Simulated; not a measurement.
Results of a calculation; reference values are marked as such.
Question: Isoelectronic series with 36 electrons, each ion in its NIST ground configuration. Code: a radial shooting solver on a logarithmic mesh with Libxc functionals. Model: scalar-relativistic Kohn-Sham, r2SCAN, spin-polarised, spherical densities, finite nucleus; meta-GGA in the generalised Kohn-Sham scheme; Fermi nuclear charge, rms radius of each element as measured or else 0.836 A^(1/3) + 0.57 fm. Total energies (hartree) and mean radii <r> (bohr):

ion    configuration  E (hartree)      4p      4s      3d      3p
Ac53+           [Kr]  -23575.3577  0.3191  0.3067  0.1410  0.1558
Pu58+           [Kr]  -26863.5721  0.2955  0.2822  0.1315  0.1450
Rf68+           [Kr]  -34361.0656  0.2566  0.2408  0.1159  0.1269
Mt73+           [Kr]  -38635.6817  0.2404  0.2230  0.1093  0.1192

Estimate the row of Es63+ ([Kr]).

Answer: E (hartree) -30449.8083; 4p 0.2749; 4s 0.2604; 3d 0.1232; 3p 0.1355.

Run times: 5 timed runs behind this took 0.2 to 0.22 s of wall time each (median 0.21 s), on one thread (processor not recorded).
